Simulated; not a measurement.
Tc III, configuration [Kr] 4d5.

Method: Dirac Kohn-Sham, PBE, spin-unpolarised, spherical densities, point nucleus; open shells are shared between the two j in proportion to 2j + 1; computed with a radial shooting solver on a logarithmic mesh with Libxc functionals.

Energy parts (hartree):
part                        energy
total                  -4285.42544
kinetic                 4451.58954
electron-nucleus      -10331.38421
Hartree                 1722.45725
exchange-correlation    -128.08803

Orbitals (lengths in bohr, moments of r in powers of bohr; <r^-3> diverges for s and p1/2):
[
 {"orbital": "1s1/2", "occ.": "2", "eigenvalue (hartree)": "-767.1295", "<r^-3>": "-", "small-component weight": "2.46e-02"},
 {"orbital": "2s1/2", "occ.": "2", "eigenvalue (hartree)": "-109.9331", "<r^-3>": "-", "small-component weight": "5.07e-03"},
 {"orbital": "2p1/2", "occ.": "2", "eigenvalue (hartree)": "-101.4159", "<r^-3>": "-", "small-component weight": "5.08e-03"},
 {"orbital": "2p3/2", "occ.": "4", "eigenvalue (hartree)": "-97.06995", "<r^-3>": "2594", "small-component weight": "4.91e-03"},
 {"orbital": "3s1/2", "occ.": "2", "eigenvalue (hartree)": "-19.64259", "<r^-3>": "-", "small-component weight": "1.37e-03"},
 {"orbital": "3p1/2", "occ.": "2", "eigenvalue (hartree)": "-16.36965", "<r^-3>": "-", "small-component weight": "1.31e-03"},
 {"orbital": "3p3/2", "occ.": "4", "eigenvalue (hartree)": "-15.64295", "<r^-3>": "439.8", "small-component weight": "1.27e-03"},
 {"orbital": "3d3/2", "occ.": "4", "eigenvalue (hartree)": "-9.85463", "<r^-3>": "64.95", "small-component weight": "1.15e-03"},
 {"orbital": "3d5/2", "occ.": "6", "eigenvalue (hartree)": "-9.71495", "<r^-3>": "61.77", "small-component weight": "1.14e-03"},
 {"orbital": "4s1/2", "occ.": "2", "eigenvalue (hartree)": "-3.29176", "<r^-3>": "-", "small-component weight": "3.19e-04"},
 {"orbital": "4p1/2", "occ.": "2", "eigenvalue (hartree)": "-2.33662", "<r^-3>": "-", "small-component weight": "2.71e-04"},
 {"orbital": "4p3/2", "occ.": "4", "eigenvalue (hartree)": "-2.22839", "<r^-3>": "65.58", "small-component weight": "2.59e-04"},
 {"orbital": "4d3/2", "occ.": "2", "eigenvalue (hartree)": "-0.83360", "<r^-3>": "5.420", "small-component weight": "1.46e-04"},
 {"orbital": "4d5/2", "occ.": "3", "eigenvalue (hartree)": "-0.82229", "<r^-3>": "5.117", "small-component weight": "1.44e-04"},
 {"orbital": "5s1/2", "occ.": "0", "eigenvalue (hartree)": "-0.67652", "<r^-3>": "-", "small-component weight": "5.22e-05"},
 {"orbital": "5p1/2", "occ.": "0", "eigenvalue (hartree)": "-0.48919", "<r^-3>": "-", "small-component weight": "3.78e-05"},
 {"orbital": "5p3/2", "occ.": "0", "eigenvalue (hartree)": "-0.47757", "<r^-3>": "7.095", "small-component weight": "3.65e-05"}
]

The highest occupied level is 4d5/2 at -22.376 eV. Summed over all electrons, <r^2> = 31.30 bohr^2, which gives a Langevin (diamagnetic) susceptibility term of -24.8 x 10^-6 cm^3/mol. The density falls to 0.001 e/bohr^3 at r = 3.55 bohr.

Run on one thread of a shared host, so times are rough (Intel(R) Xeon(R) Platinum 8488C): 0.16 s of CPU time, 0.18 s wall, 14 iterations on 2541 mesh points.
